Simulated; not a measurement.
Exchange energies: the exact (Fock) value of the Kohn-Sham orbitals and density-functional approximations, in hartree. Species: Tc13+ [Ar] 3d10 4s2; Mn2+ [Ar] 3d5; Rb [Kr] 5s1. All-electron calculation, non-relativistic Kohn-Sham, exchange-only PBE, spin-polarised, spherical densities, point nucleus. Program: a radial shooting solver on a logarithmic mesh with Libxc functionals. Every spin shell is full or empty, so the densities are truly spherical. Functionals are evaluated on that one density, not self-consistently.

| functional | Tc13+ | Mn2+ | Rb |
|---|---|---|---|
| exact | -115.929 | -50.5870 | -97.7680 |
| LDA | -109.60 | -47.282 | -92.418 |
| PBEsol | -113.03 | -49.138 | -95.324 |
| PW91 | -115.89 | -50.617 | -97.791 |
| PW86 | -115.85 | -50.770 | -97.789 |
| OPTX | -117.11 | -50.876 | -98.648 |
| WC | -114.77 | -50.012 | -96.836 |
| AM05 | -110.15 | -47.630 | -92.838 |
| SOGGA | -113.01 | -49.123 | -95.308 |
| B86b | -115.94 | -50.676 | -97.828 |
| TPSS | -115.68 | -50.674 | -97.651 |
| r2SCAN | -115.80 | -50.624 | -97.744 |
| MS2 | -115.31 | -50.531 | -97.338 |
| TASK | -113.17 | -49.226 | -95.402 |
| MVS | -115.89 | -50.585 | -97.812 |

Cost: 3 timed runs behind this took 0.16 to 0.2 s of wall time each, on one thread of AMD EPYC 7R43. The hosts were shared, so the times are rough.
